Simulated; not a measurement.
The aim was a calculation of F6In2, singlet, at a GFN2-xTB geometry (such geometries of metal compounds can be far from the true shape) (all electrons, no relativity) with HF/STO-3G.

The input:
Input:
```yaml
crystal:
  periodic: [false, false, false]
  atoms:
    - {symbol: In, position_ang: [1.74099169, -0.01457952, -0.01075357]}
    - {symbol: In, position_ang: [-1.74099169, 0.01457952, 0.01075357]}
    - {symbol: F, position_ang: [0.01100929, 1.31810804, -0.00467725]}
    - {symbol: F, position_ang: [1.99015556, 0.20114540, 0.47162048]}
    - {symbol: F, position_ang: [2.53945477, -0.74730434, -1.62872896]}
    - {symbol: F, position_ang: [-0.01100929, -1.31810804, 0.00467725]}
    - {symbol: F, position_ang: [-2.55148641, -0.69320596, 1.63384055]}
    - {symbol: F, position_ang: [-2.55950628, 0.73600675, -1.60227151]}
basis:
  gaussian:
    orbitals: STO-3G
hamiltonian:
  xc: hf
```

The log (banner, timings and long lists left out):

```
Functional definition: HF
1194 factors; integrals over basis functions are off by at most 7.9e-5 eV
mean field evaluation 1: about -324473.1465 eV, gradient 1.3e2 eV
mean field evaluation 2: about -324473.9162 eV, gradient 1.3e2 eV
mean field evaluation 4: about -324417.3800 eV, gradient 1.9e2 eV
mean field evaluation 8: about -324596.8118 eV, gradient 4.6e0 eV
mean field evaluation 16: about -324596.9127 eV, gradient 9.8e-6 eV
mean field evaluation 32: about -324574.8312 eV, gradient 1.4e1 eV
mean field evaluation 64: about -324563.7348 eV, gradient 1.9e1 eV
mean field evaluation 96: about -324554.2452 eV, gradient 3.0e1 eV
mean field evaluation 128: about -324595.0002 eV, gradient 1.4e1 eV
mean field -324596.91270007 eV, -11928.7165220379 hartree, gradient 2.8e-5 eV, S^2 0.000000; 2 other end points of the search recorded, 0 dependent functions left out
reference -324596.91270007 eV, -11928.7165220379 hartree; 76, 76 occupied and 8, 8 virtual orbitals, 1194 factors
Total energy: -324596.91270007 eV, -11928.7165220379 hartree
```

Task: Find the mistake and give the fix.

Result: Two atoms were placed far too close. The run ends without an error, but with the wrong result: -11928.71652 Eh against -11954.11192 Eh for the correct input (25.40 Eh). Mend: move them back to a bonding distance.
```diff
-    - {symbol: F, position_ang: [1.99015556, 0.20114540, 0.47162048]}
+    - {symbol: F, position_ang: [2.57153792, 0.70450355, 1.59715992]}
```
